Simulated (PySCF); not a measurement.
Members of one family of related compounds. Theory: TDDFT CAM-B3LYP/def2-SVPD, vertical, gas phase, core orbitals frozen in the response in PySCF. Geometries: PBE0-D3(BJ)/def2-SVP; one conformer of each isolated species. Triplets are in the Tamm–Dancoff approximation. 'Strongest' means the level of largest summed f among the lowest 10 singlets; it needn't be the same kind of state in each. Relativistic effects are left out although some hold elements past zinc.

Question: Rank by computed lowest triplet energy, highest first.
A. `[SiH2]1CC[Si@@H](O1)B(O)O`
B. `CC[Si@@H]1CC[SiH2]O1`
C. `c1csc([Si@H]2CC[SiH2]O2)c1`
D. `CN(C)[Si@H]1CC[SiH2]O1`
E. `NC[Si@H]1CC[SiH2]O1`
F. `O=C(O)[Si@@H]1CC[SiH2]O1`
G. `CC#C[Si@@H]1CC[SiH2]O1`
H. `[GeH3][O][Si@H]1CC[SiH2]O1`

Answer: B (7.02 eV), H (6.72 eV), D (5.85 eV), E (5.58 eV), A (5.36 eV), G (4.86 eV), F (4.30 eV), C (3.65 eV).

```
                    SMILES  T1 (eV)  first f ≥ 0.01 (nm)  f (S1)  LUMO (eV)  strongest (eV)      S1 mainly
      CC[Si@@H]1CC[SiH2]O1     7.02                  160   0.001       1.19            8.09  H-1→L+1 (46%)
[GeH3][O][Si@H]1CC[SiH2]O1     6.72                  159   0.009       0.81            8.15      H→L (48%)
    CN(C)[Si@H]1CC[SiH2]O1     5.85                  207   0.014       1.16            7.42      H→L (67%)
       NC[Si@H]1CC[SiH2]O1     5.58                  211   0.019       1.06            7.24      H→L (34%)
    OB(O)[Si@H]1CC[SiH2]O1     5.36                  194   0.036       0.62            7.59    H→L+1 (54%)
    CC#C[Si@@H]1CC[SiH2]O1     4.86                  173   0.000       0.89            7.96      H→L (62%)
  O=C(O)[Si@@H]1CC[SiH2]O1     4.30                  177   0.003       0.19            7.22      H→L (86%)
c1csc([Si@H]2CC[SiH2]O2)c1     3.65                  224   0.190       0.23            5.53      H→L (89%)
```

H and L stand for HOMO and LUMO.


Timing: 8 timed runs behind this (TDDFT CAM-B3LYP/def2-SVPD; inputs of 16 to 21 atoms) took 3.5 to 12 min of wall time each (median 5.6 min), on one thread of various Arm Neoverse processors. The hosts were shared with other jobs.
